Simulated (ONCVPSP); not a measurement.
astatine, ONCV: configuration errors across variants

- Element: At
- Generator: ONCVPSP 4.0.1
- Type: optimised norm-conserving Vanderbilt (ONCV)
- Functional: PBEsol
- Relativity: scalar-relativistic
- Frozen core: [Kr] 4d10 4f14
- Valence charge: 25
- Reference configuration: 5s2 5p6 5d10 6s2 6p3 (charge +2)
- Partial waves: 5s+6s: rc 1.40 bohr, ncon 5, nbas 10, qcut 10.4 1/bohr, 2 projectors; 5p+6p: rc 1.55 bohr, ncon 4, nbas 8, qcut 9.6 1/bohr, 2 projectors; 5d: rc 1.40 bohr, ncon 4, nbas 9, qcut 8.9 1/bohr, 3 projectors, debl 2.7 Ha
- Local potential: polynomial inside 0.95 bohr (lpopt 5, dvloc0 6 Ha)
- Core correction: Teter function, fcfact 3.75, rcfact 1.6

All-electron excitation energies from the reference (eV): (1) 5s2 5p6 5d10 6s2 6p5 -29.276; (2) 5s2 5p6 5d10 6s2 6p4 -18.757; (3) 5s2 5p6 5d10 6s2 6p2 27.697; (4) 5s2 5p6 5d9 6s2 6p6 5.429.

2 further variants failed, have other tests or another functional or relativity, and are left out.

A true bound ghost makes a file unfit for plane-wave use even where its test errors are small: the radial tests pick states by their node count and pass the ghost by.

Errors AE − PS in meV (a dash: test not solved or not reliable):

```csv
change,(1),(2),(3),(4),bound ghosts,GHOST(+) flags above zero
base,+13,+8.8,-15,-23,none,s
p: nproj 3,+13,+8.7,-15,-23,none,s
"core correction Teter function, fcfact 3.75, rcfact 1.72",+13,+8.8,-15,-33,none,s
d: qcut 8,+13,+8.7,-15,-20,none,s
"local potential polynomial inside 0.90 bohr (lpopt 5, dvloc0 0 Ha)",+13,+8.8,-14,-22,none,"s, p"
"local potential polynomial inside 0.95 bohr (lpopt 5, dvloc0 -2.5 Ha)",+13,+8.8,-14,-23,none,s
d: rc 1.02,+13,+8.7,-15,-20,d,"s, d"
core correction none,+13,+8.8,-14,-7.0,none,s
"core correction Teter function, fcfact 4.3, rcfact 1.6",+13,+8.8,-15,-24,none,s
```

(1) Give the same row for: s: qcut 8.6; p: qcut 7.9; d: qcut 7.4.

Answers

(1) +13, +8.8, -15, -17; bound ghosts: none; GHOST(+) flags above zero: s.

Timing: 10 timed runs behind this took 5.8 to 7.9 s of wall time each (median 6.3 s), on one thread (processor not recorded).
